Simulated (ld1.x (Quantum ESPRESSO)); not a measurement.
Po (Z = 84): from the effect back to the setting (TM)

Base potential:

ld1.x (Quantum ESPRESSO) 7.5 input, shortened:

```
&input
   title='Po', zed=84., rel=1, dft='PBE', iswitch=3,
   config='[Xe] 4f14 5d10 6s2 6p4'
 /
 &inputp
   pseudotype=2, tm=.true., lloc=-1, rcloc=1.45,
   nlcc=.true., rcore=0.75
 /
2
6S  1  0   2.00   0.00  1.50  1.50  0.0
6P  2  1   4.00   0.00  1.95  1.95  0.0
 &test
   configts(1)='6s2 6p4'
 /
```

Cutoffs, loose and tight: the cutoffs (Ry, on a coarse ladder) from which the occupation-weighted sum of valence levels, in a spherical-Bessel basis at the reference potential, stays within 10 and 1 mRy of its value at 400 Ry. They do not see the model core or the augmentation charge, which bear on the density cutoff. Test errors are all-electron minus pseudo excitation energies from the reference, over the configurations 6s2 6p3; 6s2 6p2; 6s2 6p1; 6s2 6p4.3; 6s2 6p3.5; 6s2 6p0; 6s1 6p5; variants that change the core or the reference have their own tests.

Only the scale of all radii but the core radius (base = 1) is moved (1 further runs of the sweep failed or gave no value and are left out):

```csv
scale of all radii but the core radius (base = 1),"cutoff, loose","cutoff, tight",bound ghosts,largest test error (meV)
0.89,120 Ry,200 Ry,"s, p, d",-490
1.16,30 Ry,55 Ry,"s, d, p",-449
1.22,30 Ry,50 Ry,"s, d",-462
1.34,30 Ry,45 Ry,"s, d",-18167 over the solved tests; 5 of 7 tests not solved or not reliable
```

**Question.** One more run gave cutoff, loose: 55 Ry; cutoff, tight: 110 Ry; bound ghosts: s, p, d; largest test error (meV): -450. Which value of the scale of all radii but the core radius (base = 1) was used?

**Answer.** 1.01. The tight cutoff moves one way along this sweep, from 200 Ry at 0.89 to 45 Ry at 1.34, which places the run between 0.89 and 1.16.

Timing: 6 timed runs behind this took 1.5 to 2.3 s of wall time each (median 1.5 s), on one thread (processor not recorded).
